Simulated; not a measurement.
No16+, 86 electrons, occupied as [Hg] 5f6. Method: scalar-relativistic Kohn-Sham, PBE, spin-unpolarised, spherical densities, point nucleus; computed with a radial shooting solver on a logarithmic mesh with Libxc functionals.

Radial electron density D(r) = 4 pi r^2 rho(r):

```
   r/bohr * D(r) (the largest magnitude, 207, reaches the edge; | marks zero)
0.0009887 |         *
 0.001308 |             *
 0.001731 |                  *
 0.002272 |                       *
 0.003006 |                             *
 0.003977 |                                  *
 0.005263 |                                      *
 0.006963 |                                        *
  0.00914 |                                      *
  0.01209 |                                   *
    0.016 |                                  *
  0.02117 |                                        *
  0.02801 |                                                 *
  0.03677 |                                                      *
  0.04865 |                                                *
  0.06437 |                                           *
  0.08517 |                                                 *
   0.1118 |                                                    *
   0.1479 |                                       *
   0.1957 |                                   *
    0.259 |                                       *
   0.3426 |                          *
   0.4497 |              *
    0.595 |             *
   0.7873 |        *
    1.042 |   *
    1.378 |*
    1.809 *
    2.394 *
```

D(r) has 4 maxima, at r = 0.00680, 0.0362, 0.103, 0.247 bohr, and minima at 0.0145, 0.0639, 0.178 bohr, inside which lie 1.81, 10.65, 30.13 electrons.

Timing: the run behind this took 0.18 s (wall time) on one thread (processor not recorded).
